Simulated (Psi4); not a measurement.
# MP2, SCS-MP2 and SOS-MP2 from spin components

System: C$_{2}$H$_{6}$Cl$_{2}$Si$_{2}$ (SMILES [SiH3]/C=C/[SiH](Cl)Cl), singlet, geometry from GFN2-xTB. Level: MP2/def2-SV(P) (Psi4 1.11). Sums are taken with unrounded values, so a last digit can differ.

Input for Psi4:
```
memory 2 GB

molecule {
0 1
Si   -3.56818412   -0.27164881    0.64494300
C    -1.71039351   -0.11455873    0.92642355
C    -0.78842390   -0.07283144   -0.03407084
Si    1.06829608    0.08602837    0.22954595
Cl    1.99337781   -1.50131496   -0.61860315
Cl    1.72147436    1.77799925   -0.66839878
H    -4.22433253    0.90389302    1.22231078
H    -3.83371254   -0.35223252   -0.79113788
H    -4.03760397   -1.48295991    1.32188880
H    -1.37609087   -0.05350081    1.95598035
H    -1.12776689   -0.13425154   -1.06372331
H     1.43835702    0.13844609    1.63675271
}

set {
  basis def2-sv(p)
  freeze_core true
}

energy('mp2')
print_variables()
```

It gave an SCF energy of -1575.636594 Eh, a same-spin correlation energy of -0.166659 Eh and an opposite-spin one of -0.503490 Eh.

Problem. Work out the MP2, SCS-MP2 (6/5 and 1/3) and SOS-MP2 (1.3 and 0) correlation and total energies.

Solution. MP2: -0.503490 + (-0.166659) = -0.670149 Eh, total -1576.306743 Eh, as the program printed. SCS-MP2: 1.2 × (-0.503490) + (-0.166659)/3 = -0.659741 Eh, total -1576.296335 Eh. SOS-MP2: 1.3 × (-0.503490) = -0.654538 Eh, total -1576.291131 Eh. Opposite spins carry 75 % of the MP2 correlation; same-spin pairs are already kept apart by exchange.
